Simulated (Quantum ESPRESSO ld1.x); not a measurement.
Problem. Species: At III. Configuration: [Xe] 4f14 5d10 6s1.75 6p3.25 (fractional occupations, a model configuration). Method: Dirac Kohn-Sham, revPBE, spin-unpolarised, spherical densities, point nucleus; open shells fill j = l - 1/2 first; computed with ld1.x of Quantum ESPRESSO 7.5. Some entries of the table are withheld. Estimate them.

orbital  occ.  eigenvalue (eV)  <r^2> (bohr^2)  <1/r> (bohr^-1)
1s1/2       2         -95779.4       0.0003248            107.4
2s1/2       2         -17362.1        0.004850            26.72
2p1/2       2         -16692.8        0.003395            26.64
2p3/2       4         -14092.2        0.004571            20.80
3s1/2       2         -4249.59         0.03139            9.780
3p1/2       2         -3947.44         0.02843            9.682
3p3/2       4         -3361.13         0.03470            8.149
3d3/2       4              (1)         0.02633            8.051
3d5/2       6              (2)         0.02801            7.719
4s1/2       2         -1015.18          0.1489            4.167
4p1/2       2         -882.759          0.1503            4.054
4p3/2       4         -736.357          0.1802            3.526
4d3/2       4              (3)          0.1847            3.334
4d5/2       6              (4)          0.1947            3.218
4f5/2       6         -216.116          0.2044            2.906
4f7/2       8         -209.622          0.2101            2.861
5s1/2       2         -204.539          0.6974            1.770
5p1/2       2         -157.303          0.7842            1.651
5p3/2       4         -127.506          0.9528            1.458
5d3/2       4         -60.4273           1.383            1.200
5d5/2       6         -56.4942           1.476            1.157
6s1/2    1.75         -36.8025           3.995           0.6879
6p1/2       2         -25.5431           5.372           0.5878
6p3/2    1.25         -21.7873           6.662           0.5207

Solution. 
(1) 3d3/2 eigenvalue (eV): -2871.26
(2) 3d5/2 eigenvalue (eV): -2748.02
(3) 4d3/2 eigenvalue (eV): -522.303
(4) 4d5/2 eigenvalue (eV): -495.012

Run time: the calculation behind this took 0.83 s of wall time on one thread (processor not recorded).
